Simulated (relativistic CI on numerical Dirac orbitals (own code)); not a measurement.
Radial Dirac CI calculation of Db III.

Command:

```sh
python run_levels.py task.json out
```

Input:

```
atom Db  Z=105  charge=2  electrons=103
nucleus A=268  rms_radius_fm=5.9599
hamiltonian dirac-coulomb  breit=on  qed=on  c_scale=1
orbitals kli  potential=per-configuration
slater_scale 1
correlation none
mixing on
grid step=0.0125 r_max=107.9
scf mixing=0.4 start=green max_iterations=150 tolerance=1e-05 node_fill=0.05
configurations
  [Rn] 5f14 6d2 7s
  [Rn] 5f14 6d 7s2
  [Rn] 5f14 6d3
end
```

Output:

```
SCF 1: [Rn] 5f14 6d2 7s
 iter      energy (Ha)   residual   last orbital (Ha)
    1    -39631.908841   3.17e+00     -1.54263
    2    -39691.597708   1.30e+00     -0.99139
    3    -39696.344467   5.06e-01     -0.92018
    4    -39697.177132   2.21e-01     -0.92991
    5    -39697.288965   2.72e-02     -0.91995
    6    -39697.301398   4.33e-03     -0.92200
    7    -39697.302137   2.68e-03     -0.92278
    8    -39697.302998   9.44e-04     -0.92329
    9    -39697.302844   1.10e-04     -0.92321
   10    -39697.302822   6.00e-06     -0.92319
SCF 2: [Rn] 5f14 6d 7s2
 iter      energy (Ha)   residual   last orbital (Ha)
    1    -39633.097889   3.14e+00     -1.54263
    2    -39691.595254   1.30e+00     -1.00492
    3    -39696.374829   5.13e-01     -0.95341
    4    -39697.224359   2.12e-01     -0.96980
    5    -39697.328306   2.68e-02     -0.96666
    6    -39697.333657   9.01e-03     -0.96764
    7    -39697.336879   1.63e-03     -0.96898
    8    -39697.337249   7.78e-04     -0.96933
    9    -39697.337379   3.80e-04     -0.96961
   10    -39697.337300   6.76e-06     -0.96960
SCF 3: [Rn] 5f14 6d3
 iter      energy (Ha)   residual   last orbital (Ha)
    1    -39630.637538   3.18e+00     -2.08265
    2    -39691.530953   1.30e+00     -1.00117
    3    -39696.278697   4.97e-01     -0.80299
    4    -39697.146705   1.98e-01     -0.80189
    5    -39697.227292   4.11e-02     -0.77496
    6    -39697.222974   2.51e-02     -0.76860
    7    -39697.229155   4.35e-03     -0.77248
    8    -39697.230515   1.87e-03     -0.77398
    9    -39697.230237   3.05e-04     -0.77354
   10    -39697.230174   3.25e-05     -0.77346
   11    -39697.230179   1.56e-06     -0.77347
orbital energies (Ha): 5f5/2 -1.7324  5f7/2 -1.6119  6s -3.8649  6p1/2 -2.8146  6p3/2 -1.9724  6d3/2 -0.8775  6d5/2 -0.8235  7s -0.9232
configuration averages (Ha): Dirac-Coulomb, Breit, QED
  6d2 7s                      -39697.302822   61.733896   44.443153
  6d 7s2                      -39697.337300   61.734846   44.444807
  6d3                         -39697.230179   61.732952   44.441545
levels: no., configuration, term, J, E (cm-1), weight
   1 6d 7s2                 2D   3/2              0.0  0.40
   2 6d2 7s                 4F   5/2           4097.4  0.65
   3 6d2 7s                 4F   3/2           4213.5  0.65
   4 6d 7s2                 2D   5/2           8987.7  0.41
   5 6d2 7s                 4F   7/2           9593.8  0.97
   6 6d2 7s                 4F   9/2          14220.3  0.92
   7 6d2 7s                 4P   1/2          15105.9  0.77
   8 6d3                    4F   3/2          16807.1  0.54
   9 6d2 7s                 4P   3/2          17945.3  0.92
  10 6d3                    2P   1/2          18154.2  0.40
  11 6d3                    4F   3/2          19488.0  0.35
  12 6d2 7s                 4P   5/2          19647.2  0.61
  13 6d3                    4F   5/2          20649.9  0.43
  14 6d3                    4F   5/2          21493.6  0.50
lowest total energy -39591.226885 Ha
end: converged
```

Against the reference input this run has: SCF tolerance 1e-05. The reference run ends at -39591.226883 Ha with Breit and QED terms.

With so few configurations and no correlation the model can put configurations in the wrong order; the tabulated ground configuration is [Rn] 5f14 6d2 7s.
